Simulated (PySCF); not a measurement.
## Radial density of At⁷²⁺ (astatine, charge +72)

BLYP, [Ne] 3s2 3p1, 2P determinant. All numbers are calculated (PySCF 2.14, the spin-free X2C one-electron Hamiltonian (Gaussian nucleus), in an uncontracted even-tempered set (19 s from 23 bohr⁻², ratio 2.2; 14 p from 30 bohr⁻², ratio 2.2; 5 d from 110 bohr⁻², ratio 2.4; 4 f from 170 bohr⁻², ratio 2.4; 4 g from 250 bohr⁻², ratio 2.4)).

```
r (bohr)  4πr²ρ (e/bohr)  4πr²(ρα − ρβ)
  0.0142           108.0         1.0753
  0.0239           97.58         2.6670
  0.0401           136.2         2.8913
  0.0675           98.51         0.0030
   0.114           33.40         5.8571
   0.191           16.44         5.2543
   0.321          0.5121         0.1928
   0.540       0.0001041         0.0000
```

Densities and radii are taken from the X2C orbitals without a picture-change correction, which distorts them close to the nucleus.

Spin-orbit coupling, absent here, splits the open shell strongly.
